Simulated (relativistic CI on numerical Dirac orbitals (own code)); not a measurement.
**Inner-shell lines of Sm31+**

These numbers are calculated, not measured: Dirac-Coulomb-Breit CI, orbitals from a KLI potential per configuration, QED by a radiative potential, unscaled Slater integrals (own radial code, finite nucleus).

Configuration list (outside the closed core [Ar]): 3d10.4s2.4p, 3d9.4s2.4p2, 3d9.4s2.4p.4f, 3d9.4s2.4p.5p, 3d9.4s.4p3, 3d10.4s.4p2. Levels of other configurations are missing.

The table holds the strongest lines. The upper levels have an inner-shell vacancy. Auger decay, open to those above the ionisation limit, is not computed, and radiative decays to configurations outside the model are missing too. Absolute energies can be off by a few tenths of a per cent, so close lines can change order. LS names give the leading component, which can be well under half, for lower levels too. Brackets number the levels in order of energy.

```csv
λ (Å),Upper,Lower,A (s⁻¹),gA (s⁻¹)
12.551,3d9.4s.4p3 2F°_7/2 [49],3d10.4s.4p2 4P_5/2 [5],1.14e+12,9.09e+12
12.5264,3d9.4s2.4p2 2F_5/2 [26],3d10.4s2.4p 2P°_3/2 [2],9.07e+11,5.44e+12
12.5205,3d9.4s.4p3 2F°_5/2 [59],3d10.4s.4p2 2D_3/2 [6],1.06e+12,6.35e+12
12.5172,3d9.4s2.4p2 2D_3/2 [27],3d10.4s2.4p 2P°_3/2 [2],1.77e+12,7.08e+12
12.4429,3d9.4s2.4p2 2D_3/2 [14],3d10.4s2.4p 2P°_1/2 [1],1.80e+12,7.20e+12
12.4234,3d9.4s.4p3 4D°_1/2 [41],3d10.4s.4p2 4P_1/2 [3],2.66e+12,5.32e+12
12.4084,3d9.4s.4p3 2F°_5/2 [66],3d10.4s.4p2 2D_3/2 [6],1.28e+12,7.66e+12
12.408,3d9.4s2.4p2 2P_3/2 [17],3d10.4s2.4p 2P°_1/2 [1],2.46e+12,9.83e+12
12.4035,3d9.4s2.4p2 2S_1/2 [18],3d10.4s2.4p 2P°_1/2 [1],3.18e+12,6.36e+12
12.3918,3d9.4s2.4p2 2D_5/2 [31],3d10.4s2.4p 2P°_3/2 [2],3.71e+12,2.23e+13
12.3888,3d9.4s2.4p2 2P_3/2 [32],3d10.4s2.4p 2P°_3/2 [2],3.18e+12,1.27e+13
12.3683,3d9.4s.4p3 4D°_7/2 [61],3d10.4s.4p2 4P_5/2 [5],1.68e+12,1.34e+13
12.367,3d9.4s.4p3 4D°_3/2 [54],3d10.4s.4p2 4P_3/2 [4],1.80e+12,7.20e+12
12.3572,3d9.4s.4p3 4D°_5/2 [55],3d10.4s.4p2 4P_3/2 [4],2.27e+12,1.36e+13
12.3558,3d9.4s.4p3 4P°_5/2 [63],3d10.4s.4p2 4P_5/2 [5],1.93e+12,1.16e+13
12.2859,3d9.4s.4p3 4P°_3/2 [45],3d10.4s.4p2 4P_1/2 [3],1.70e+12,6.82e+12
12.2193,3d9.4s.4p3 2F°_7/2 [69],3d10.4s.4p2 4P_5/2 [5],8.47e+11,6.78e+12
9.91288,3d9.4s2.4p.4f 2F_5/2 [170],3d10.4s2.4p 2P°_3/2 [2],1.43e+12,8.57e+12
9.87308,3d9.4s2.4p.4f 2D_3/2 [182],3d10.4s2.4p 2P°_3/2 [2],1.35e+12,5.39e+12
9.85509,3d9.4s2.4p.4f 4F_3/2 [132],3d10.4s2.4p 2P°_1/2 [1],1.98e+13,7.91e+13
9.85395,3d9.4s2.4p.4f 2D_5/2 [187],3d10.4s2.4p 2P°_3/2 [2],2.60e+12,1.56e+13
9.85164,3d9.4s2.4p.4f 4D_1/2 [133],3d10.4s2.4p 2P°_1/2 [1],2.47e+13,4.94e+13
9.84818,3d9.4s2.4p.4f 4D_3/2 [189],3d10.4s2.4p 2P°_3/2 [2],1.83e+13,7.32e+13
9.83556,3d9.4s2.4p.4f 2F_5/2 [191],3d10.4s2.4p 2P°_3/2 [2],1.74e+13,1.04e+14
9.82977,3d9.4s2.4p.4f 4P_1/2 [192],3d10.4s2.4p 2P°_3/2 [2],2.15e+13,4.30e+13
9.72547,3d9.4s2.4p.4f 2D_5/2 [201],3d10.4s2.4p 2P°_3/2 [2],1.28e+12,7.66e+12
9.7171,3d9.4s2.4p.4f 4G_5/2 [203],3d10.4s2.4p 2P°_3/2 [2],1.17e+12,6.99e+12
9.70404,3d9.4s2.4p.4f 2D_5/2 [207],3d10.4s2.4p 2P°_3/2 [2],1.95e+12,1.17e+13
9.65299,3d9.4s2.4p.4f 2D_3/2 [217],3d10.4s2.4p 2P°_3/2 [2],1.39e+12,5.56e+12
9.58401,3d9.4s2.4p.4f 2D_3/2 [182],3d10.4s2.4p 2P°_1/2 [1],8.20e+13,3.28e+14
9.57307,3d9.4s2.4p.4f 2D_3/2 [185],3d10.4s2.4p 2P°_1/2 [1],7.25e+13,2.90e+14
9.57104,3d9.4s2.4p.4f 2P_3/2 [221],3d10.4s2.4p 2P°_3/2 [2],1.58e+14,6.31e+14
9.56642,3d9.4s2.4p.4f 2P_1/2 [186],3d10.4s2.4p 2P°_1/2 [1],1.52e+14,3.04e+14
9.56343,3d9.4s2.4p.4f 2D_5/2 [222],3d10.4s2.4p 2P°_3/2 [2],1.46e+14,8.78e+14
9.55841,3d9.4s2.4p.4f 2S_1/2 [223],3d10.4s2.4p 2P°_3/2 [2],1.57e+14,3.13e+14
```

Run time: the calculation behind this took 0.42 s (wall time) on one thread (processor not recorded).
